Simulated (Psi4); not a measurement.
sulfur monoxide (OS), triplet, geometry from GFN2-xTB. Base run: B3LYP/aug-cc-pVTZ run with Psi4 1.11.

The Psi4 input:
```
memory 2 GB

molecule {
0 3
O    -0.00000000   -0.00000000   -0.97801093
S     0.00000000    0.00000000    0.48900547
}

set {
  basis aug-cc-pvtz
  reference uks
}

energy('b3lyp')
print_variables()
```

Variants of this job, named by their change:

```tsv
change	ΔE vs base (mEh)	basis functions	orbitals kept	dipole (D)	SCF cycles
base	0.000	96	96	1.49	9
s_orthogonalization = partialcholesky	0.000	96	96	1.49	9
s_tolerance = 1e-6 (with s_orthogonalization canonical)	0.000	96	96	1.49	9
s_tolerance = 1e-3 (with s_orthogonalization canonical)	0.333	96	95	1.49	9
s_tolerance = 1e-5 (with s_orthogonalization canonical)	0.000	96	96	1.49	9
s_orthogonalization = symmetric	0.000	96	96	1.49	9
s_tolerance = 1e-2 (with s_orthogonalization canonical)	31.024	96	91	1.46	9
s_tolerance = 1e-4 (with s_orthogonalization canonical)	0.000	96	96	1.49	9
puream = off	-2.406	114	114	1.48	9
```

Open shells are given as the SCF converged; they aren't shown to be the lowest states, and a large step between rows can be another state.
